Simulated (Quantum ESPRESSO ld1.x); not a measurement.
Th15+, 75 electrons, occupied as [Xe] 4f14 5d7. Calculated with ld1.x of Quantum ESPRESSO 7.5: Dirac Kohn-Sham, PBE, spin-unpolarised, spherical densities, point nucleus; open shells fill j = l - 1/2 first.

Unscreened Slater integrals over Kohn-Sham orbitals (cm^-1). Large and small components are both included.

| integral | value |
|---|---|
| F0(5d5/2,5d5/2) | 225850 |
| F2(5d5/2,5d5/2) | 120880 |
| F4(5d5/2,5d5/2) | 83092 |
| F0(5d5/2,5d3/2) | 228510 |
| F2(5d5/2,5d3/2) | 122130 |
| G2(5d5/2,5d3/2) | 121800 |
| G4(5d5/2,5d3/2) | 83731 |
| F0(5d5/2,5p3/2) | 237710 |
| F2(5d5/2,5p3/2) | 126250 |
| G1(5d5/2,5p3/2) | 158810 |
| G3(5d5/2,5p3/2) | 100920 |
| F0(5d5/2,5p1/2) | 246260 |
| G3(5d5/2,5p1/2) | 94035 |
| F0(5d3/2,5d3/2) | 231310 |
| F2(5d3/2,5d3/2) | 123660 |
| F0(5d3/2,5p3/2) | 240980 |
| F2(5d3/2,5p3/2) | 128630 |
| G1(5d3/2,5p3/2) | 162960 |
| G3(5d3/2,5p3/2) | 103640 |
| F0(5d3/2,5p1/2) | 250080 |
| G1(5d3/2,5p1/2) | 155810 |
| F0(5p3/2,5p3/2) | 252360 |
| F2(5p3/2,5p3/2) | 136720 |
| F0(5p3/2,5p1/2) | 263310 |
| G2(5p3/2,5p1/2) | 135780 |
| F0(5p1/2,5p1/2) | 276710 |

The run behind this needed 1.4 s (wall time) on one thread (processor not recorded).
